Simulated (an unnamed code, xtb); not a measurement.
One start, two levels: [ZrBr3]+ (intended: SMILES [Br][Zr+]([Br])[Br]), every atom displaced at random, sigma 0.20 A.

```xyz
4

Zr     0.0230     0.2307     0.8394
Br     1.1826    -1.8130     0.5238
Br    -1.9850    -0.3520    -0.6998
Br     0.7795     1.9342    -0.6634
```
Charge +1, spin multiplicity 1.

With GFN2-xTB as run in xtb the first stationary point (minimum) lies 7.56 kcal/mol below the start; the intended bonds are there; point group C3v.

Question: What does PBE0-D3(BJ)/def2-TZVP with def2 ECPs, restricted in the unnamed code give from the same start?

Answer: The same connectivity: the first stationary point (minimum) lies 11.7 kcal/mol below the start; the intended bonds are there; point group C3v.
Bond lengths (Å): Zr1–Br2 2.403, Zr1–Br3 2.403, Zr1–Br4 2.403; angles (°): Br2–Zr1–Br3 108.8, Br2–Zr1–Br4 108.8, Br3–Zr1–Br4 108.8.  Bonds are judged by distance (1.2 times the sum of covalent radii, 1.32 for bridging hydrogen, 1.5 where pieces are held stiffly; atoms across a flat four-ring of two O, N, S or halogen bridges, and doubly bridged s-block atoms, are not joined).
